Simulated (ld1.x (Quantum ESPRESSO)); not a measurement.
## Yb: PAW pseudisation with LDA (PZ), scalar-relativistic reference atom.

- Element: Yb (Z = 70)
- Generator: ld1.x (Quantum ESPRESSO) 7.5
- Type: PAW
- Functional: LDA (PZ)
- Relativity: scalar-relativistic
- Frozen core: [Kr] 4d10 4f13
- Valence charge: 11
- Reference configuration: 5s2 5p6 5d1 6s2 6p0
- Partial waves: 5s (bound): rcut 1.70, rcutus 1.80 bohr; 6s (bound): rcut 1.70, rcutus 1.80 bohr; 5p (bound): rcut 1.95, rcutus 2.25 bohr; 6p (bound, empty): rcut 1.95, rcutus 2.25 bohr; 5d (bound): rcut 1.85, rcutus 2.50 bohr; 5d channel at 0.25 Ry: rcut 1.85, rcutus 2.50 bohr
- Local potential: all-electron potential smoothed inside 1.50 bohr (lloc = -2)
- Core correction: Bessel-smoothed model core inside 1.80 bohr
- Augmentation charge: BESSEL, radius 1.20 bohr

Results:

```
Largest excitation error                  : -175 meV (all-electron minus pseudo) for 5s2 5p6 5d0 6s0 6p0, out of 7 test configurations
Lowest eigenvalue of the overlap operator : -0.01 (p channel); it is negative, so in a basis up to 400 Ry S is not positive definite and the file is unfit for use
```

The ghost test of this file was not conclusive. Its overlap operator is not positive definite in a basis up to 400 Ry (lowest eigenvalue p -0.01), so the file is unfit for use: the generalised eigenproblem breaks down once the basis is large enough, and its test numbers describe a broken file.

Generation and tests took about 5.3 s on one core of a shared server CPU.
